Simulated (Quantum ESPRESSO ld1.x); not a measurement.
Values are calculated unless marked as measured or tabulated.
Question: The aim is neutral americium in [Rn] 5f7 7s2. What will ld1.x (Quantum ESPRESSO 7.5) do with this input?

```
 &input
    zed=95.0,
    iswitch=1,
    rel=0,
    lsd=1,
    dft='PZ',
    config='[Rn] 5f7 7s2 7d-1',
    verbosity='high',
    prefix='ld1',
    max_out_wfc=37,
    file_charge='ld1.rho',
 /
```

Answer: Harmless. A negative occupation marks a state as unused; the result equals that of the sound run.

Output (excerpt):

```
     Program LD1 v.7.5 starts

     --------------------------- All-electron run ----------------------------

     atomic number is 95.00
     dft =PZ   lsd =1 sic =0 latt =0  beta=0.20 tr2=1.0E-14
     Exchange-correlation= PZ
                           (   1   1   0   0   0   0   0)
     mesh =2021 r(mesh) = 100.09534 a.u. xmin = -7.00 dx = 0.00800
     1 Ry =  13.60569312 eV

     n l     nl                  e(Ry)          e(Ha)          e(eV)
     1 0     1S 1( 1.00)   -7887.715281154   -3943.857640577-107317.8335569
     2 0     2S 1( 1.00)   -1376.861915513    -688.430957757 -18733.1606952
     2 1     2P 1( 3.00)   -1333.904211383    -666.952105691 -18148.6913555
     3 0     3S 1( 1.00)    -350.361959948    -175.180979974  -4766.9173090
     3 1     3P 1( 3.00)    -329.128525914    -164.564262957  -4478.0217216
     4 0     4S 1( 1.00)     -89.508394545     -44.754197273  -1217.8237481
     4 1     4P 1( 3.00)     -79.595976315     -39.797988158  -1082.9584276
     3 2     3D 1( 5.00)    -289.326851267    -144.663425633  -3936.4923506
     5 0     5S 1( 1.00)     -19.411651881      -9.705825941   -264.1089785
     5 1     5P 1( 3.00)     -15.497959105      -7.748979553   -210.8604756
     4 2     4D 1( 5.00)     -61.048083271     -30.524041635   -830.6014867
     6 0     6S 1( 1.00)      -2.718954734      -1.359477367    -36.9932637
     5 2     5D 1( 5.00)      -8.615597958      -4.307798979   -117.2211819
     4 3     4F 1( 7.00)     -35.243410669     -17.621705334   -479.5110302
     6 1     6P 1( 3.00)      -1.644544272      -0.822272136    -22.3751647
     5 3     5F 1( 7.00)      -0.792205645      -0.396102823    -10.7785069
     7 0     7S 1( 1.00)      -0.253644029      -0.126822014     -3.4510028
     1 0     1S 2( 1.00)   -7887.715299021   -3943.857649510-107317.8338000
     2 0     2S 2( 1.00)   -1376.853809991    -688.426904996 -18733.0504140
     2 1     2P 2( 3.00)   -1333.899393868    -666.949696934 -18148.6258099
     3 0     3S 2( 1.00)    -350.288973519    -175.144486759  -4765.9242781
     3 1     3P 2( 3.00)    -329.060542337    -164.530271169  -4477.0967579
     4 0     4S 2( 1.00)     -89.467825840     -44.733912920  -1217.2717828
     4 1     4P 2( 3.00)     -79.553792667     -39.776896334  -1082.3844898
     3 2     3D 2( 5.00)    -289.274596180    -144.637298090  -3935.7813839
     5 0     5S 2( 1.00)     -19.157007250      -9.578503625   -260.6443618
     5 1     5P 2( 3.00)     -15.232828252      -7.616414126   -207.2531866
     4 2     4D 2( 5.00)     -61.001161673     -30.500580837   -829.9630859
     6 0     6S 2( 1.00)      -2.526383604      -1.263191802    -34.3732000
     5 2     5D 2( 5.00)      -8.331252361      -4.165626180   -113.3524630
     4 3     4F 2( 7.00)     -35.179069988     -17.589534994   -478.6356306
     6 1     6P 2( 3.00)      -1.491754856      -0.745877428    -20.2963588
     5 3     5F 2( 0.00)      -0.522631989      -0.261315995     -7.1107705
     7 0     7S 2( 1.00)      -0.239157864      -0.119578932     -3.2539085

     final scf error:  9.8E-15 reached in  48 iterations

     Etot =  -55379.783397 Ry,  -27689.891699 Ha, -753480.338124 eV
     Total magnetization:    7.00 Bohr mag.

     Ekin =   55364.982268 Ry,   27682.491134 Ha,  753278.958494 eV
     Encl = -131424.692643 Ry,  -65712.346322 Ha,-1788124.036890 eV
     Eh   =   21577.412428 Ry,   10788.706214 Ha,  293575.651883 eV
     Exc  =    -897.485450 Ry,    -448.742725 Ha,  -12210.911610 eV
```

Run on one thread of a shared host, so times are rough (Intel(R) Xeon(R) Processor @ 2.60GHz): 0.63 s of CPU time, 1.7 s wall, 48 iterations on 2021 mesh points, peak memory 30 MiB.
